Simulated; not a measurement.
C2H5BSi, SMILES `C#CB[SiH3]` at its PBE0-D4/def2-TZVP geometry, where that method's forces vanish. Total charge 0; spin multiplicity 1.

```xyz
9

C     1.5477    1.6984   -1.0435
C     0.8558    1.1529   -0.2122
B    -0.0108    0.4422    0.7781
Si   -0.9284   -1.2677    0.2237
H     2.1584    2.1852   -1.7688
H    -0.1410    0.9132    1.8691
H     0.0845   -2.2493   -0.2572
H    -1.7124   -1.8975    1.3195
H    -1.8538   -0.9772   -0.9086
```

Question: What forces (eV/Å) does PBE-D4/def2-TZVPP give on these atoms? (An estimate is asked.)

Answer: the program gave:
```
C1   0.560  0.440 -0.675
C2  -0.672 -0.536  0.802
B3   0.039 -0.005 -0.121
Si4  0.055  0.122  0.097
H5   0.124  0.099 -0.146
H6  -0.027  0.041  0.135
H7   0.098 -0.105 -0.065
H8  -0.085 -0.077  0.099
H9  -0.093  0.021 -0.126
```

Wall times of runs on this molecule (9 atoms): PBE-D4/def2-TZVPP single point, 2.2 s; PBE0-D4/def2-TZVP vibrational analysis, 94 s. They ran on 2 threads of Arm Neoverse V2. The hosts were shared with other jobs. The program was a development build.
